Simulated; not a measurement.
GaF3 adduct: binding per atom (eV) at several levels, gas phase, relaxed structures. Core potentials for Te in the def2 sets, no spin–orbit coupling. Binding counts from free atoms in the multiplicity of their measured ground term, without zero-point energy. The structures are stationary points that may keep the symmetry of their start.

```
                 species    state            geometry  PBE-D4/def2-SVP  r2SCAN-D4/def2-TZVP  PBE0-D4/def2-SVP  PBE0-D4/def2-TZVP
     Ga(H2O)F3 (GaOF3H2)  singlet     PBE-D4/def2-SVP             3.77                 3.68              3.61               3.58
     Ga(H2S)F3 (GaH2SF3)  singlet     PBE-D4/def2-SVP             3.41                 3.36              3.28               3.27
     Ga(NH3)F3 (GaNF3H3)  singlet     PBE-D4/def2-SVP             3.72                 3.63              3.60               3.58
     Ga(PH3)F3 (GaPH3F3)  singlet    PBE0-D4/def2-SVP             3.29                 3.26              3.19               3.19
  Ga(OMe2)F3 (C2H6F3GaO)  singlet     PBE-D4/def2-SVP             4.00                 3.89              3.90               3.85
Ga(TeMe2)F3 (C2H6F3GaTe)  singlet     PBE-D4/def2-SVP             3.77                 3.68              3.67               3.65
    Ga(py)F3 (C5H5F3GaN)  singlet  r2SCAN-D4/def2-SVP             4.92                 4.70              4.78               4.71
  Ga(NMe3)F3 (C3H9F3GaN)  singlet     PBE-D4/def2-SVP             4.05                 3.93              3.96               3.92
  Ga(IMe)F3 (C5H8F3GaN2)  singlet     PBE-D4/def2-SVP             4.57                 4.36              4.44               4.38
```

(1) Estimate the column for PBE-D4/def2-TZVP.

(1) Ga(H2O)F3 (GaOF3H2) 3.72; Ga(H2S)F3 (GaH2SF3) 3.39; Ga(NH3)F3 (GaNF3H3) 3.69; Ga(PH3)F3 (GaPH3F3) 3.28; Ga(OMe2)F3 (C2H6F3GaO) 3.95; Ga(TeMe2)F3 (C2H6F3GaTe) 3.74; Ga(py)F3 (C5H5F3GaN) 4.84; Ga(NMe3)F3 (C3H9F3GaN) 4.00; Ga(IMe)F3 (C5H8F3GaN2) 4.50.

Run times: 99 timed runs behind this (inputs of 7 to 19 atoms) needed 0.7 to 99 s of wall time each (median 11 s), on 2 to 4 threads of various AMD EPYC and Arm Neoverse processors. Of these: PBE-D4/def2-SVP single point (9 runs, 7 to 19 atoms), 0.7 to 8.5 s each on 2 to 4 threads; PBE-D4/def2-TZVP single point (23 runs, 7 to 19 atoms), 1.4 to 79 s each on 2 to 4 threads; r2SCAN-D4/def2-TZVP single point (22 runs, 7 to 19 atoms), 2.7 to 67 s each on 2 to 4 threads; PBE0-D4/def2-SVP relaxation (8 atoms), 25 s on 2 threads. Each time covers all that its run computed. The hosts were shared, and the program was a development build.
